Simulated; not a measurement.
Input:

Input:
```yaml
crystal:
  periodic: [false, false, false]
  atoms:
    - {symbol: Mg, position_ang: [-0.40917053, -0.40825054, -0.62409557]}
    - {symbol: F, position_ang: [0.46306767, 0.42276984, 0.61931223]}
basis:
  gaussian:
    orbitals: def2-TZVP
hamiltonian:
  xc: b3lyp
  dispersion: d3bj
magnetization: {spin_polarized: true, initial_magnetization: 1}
relax: {f_tol: 0.002, max_steps: 150}
```

### Question
Predict the final energy.

### Answer
-300.02538 Eh (B3LYP-D3(BJ)/def2-TZVP). The basis has 63 functions.
